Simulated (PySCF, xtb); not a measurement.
In(H)2(Me)(HOMe) (C2H9InO), SMILES CO.[CH3][InH2] (of its parts, which are bonded in the computed structure), neutral, multiplicity 1.

Harmonic wavenumbers (cm⁻¹) from GFN2-xTB run with xtb 6.7.1 at its own minimum, in rising order: 38, 54, 71, 86, 122, 197, 289, 361, 452, 463, 507, 640, 659, 676, 1026, 1054, 1131, 1229, 1283, 1406, 1439, 1446, 1452, 1463, 1470, 1527, 2946, 2962, 2964, 2969, 2973, 3027, 3486.

### Question
What does PBE0-D3(BJ)/def2-SVP run with PySCF give at its own minimum? (Estimate from the structure and the level; the computed values follow.)

### Answer
25, 31, 87, 107, 145, 236, 334, 371, 438, 495, 544, 622, 699, 724, 1083, 1106, 1178, 1182, 1351, 1432, 1433, 1467, 1475, 1483, 1722, 1741, 3047, 3058, 3140, 3163, 3176, 3184, 3878. Paired by order, the mean absolute difference is 77 cm⁻¹ and the zero-point energies are 59.9 and 63.1 kcal/mol.
